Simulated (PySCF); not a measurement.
## How methods differ on the interval between two levels of Po+

Po+ [Xe] 4f14 5d10 6s2 6p3 [4S3/2, M_J = 3/2] → Po+ [Xe] 4f14 5d10 6s2 6p2 7s1 [4P5/2, M_J = 5/2], as a difference of total energies. Calculation: PySCF 2.14, in x2c-SVPall-2c with one added diffuse shell each of s, p type (8s12p7d2f, 93 functions); the two-component X2C-1e Hamiltonian. Correlated levels: [Kr] 4d10 4f14 frozen; the 22 highest virtual spinors dropped. "Screened" scales the spin-orbit matrix elements by Boettger's factors to mimic the two-electron term; Breit and QED terms are absent.

```csv
method,interval between two levels (cm⁻¹)
GHF (spin-free),74600
GMP2 (spin-free),73132
GHF (screened spin-orbit),82796
GMP2 (screened spin-orbit),81720
```

The labels give the starting determinants; with spin-orbit coupling the two ends relaxed to ⟨J²⟩ = 3.77, ⟨L²⟩ = 1.16, ⟨S²⟩ = 2.87 and ⟨J²⟩ = 8.76, ⟨L²⟩ = 4.01, ⟨S²⟩ = 2.65.

The promoted electron is Rydberg-like, and one or two diffuse shells describe it only roughly, which tends to raise the upper state.
